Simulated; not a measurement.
Molecule: hydrogen fluoride with 1 CH3OH, CH₅FO, charge 0, multiplicity 1. 
Geometry from a B3LYP-D3(BJ)/def2-TZVP optimisation:
```
O
H 1 0.9632
C 1 1.4338 2 109.55
H 3 1.0873 1 106.44 2 -179.38
H 3 1.0917 4 109.16 1 119.64
H 3 1.0923 4 108.99 5 120.05
H 1 1.6443 2 113.28 3 -123.90
F 7 0.9497 1 173.34 2 103.94
```

Total electronic energies in hartree. Cores are frozen in the correlated levels unless marked. No spin-orbit coupling. Non-relativistic. CBS(X,Y): correlation extrapolated as X^-3; Hartree-Fock from the larger set. The bracket is a focal-point correction in the basis named.

```json
[
 {"level": "HF/aug-cc-pVDZ", "program": "unnamed code", "energy (Eh)": "-215.10643"},
 {"level": "HF/cc-pVQZ", "program": "unnamed code", "energy (Eh)": "-215.17748"},
 {"level": "r2SCAN/def2-TZVPD", "program": "unnamed code", "energy (Eh)": "-216.16894"},
 {"level": "B3LYP-D4/def2-TZVPD", "program": "unnamed code + dftd4", "energy (Eh)": "-216.29087"},
 {"level": "PBE0-D4/def2-TZVP", "program": "unnamed code + dftd4", "energy (Eh)": "-216.04813"},
 {"level": "PBE0/def2-QZVPP", "program": "unnamed code", "energy (Eh)": "-216.06343"},
 {"level": "B2PLYP-D4/def2-TZVPD", "program": "unnamed code + dftd4", "energy (Eh)": "-216.13535"},
 {"level": "PBE-QIDH/def2-TZVPD", "program": "unnamed code", "energy (Eh)": "-216.02177"},
 {"level": "MP2/STO-3G", "program": "unnamed code", "energy (Eh)": "-212.23741"},
 {"level": "SCS-MP2/cc-pVDZ", "program": "unnamed code", "energy (Eh)": "-215.61876"},
 {"level": "CCSD/6-31G", "program": "unnamed code", "energy (Eh)": "-215.35665"},
 {"level": "CCSD/6-31G*", "program": "unnamed code", "energy (Eh)": "-215.57136"},
 {"level": "CCSD(T)/cc-pVQZ", "program": "unnamed code", "energy (Eh)": "-215.97794"},
 {"level": "RI-MP2/CBS(cc-pVTZ,cc-pVQZ)+[CCSD(T)-MP2]/cc-pVTZ", "program": "unnamed code", "energy (Eh)": "-216.0224"},
 {"level": "CCSD(T)/CBS(cc-pVTZ,cc-pVQZ)", "program": "unnamed code", "energy (Eh)": "-216.0173"}
]
```

Totals of different functionals don't rank their quality; only differences between species are comparable.
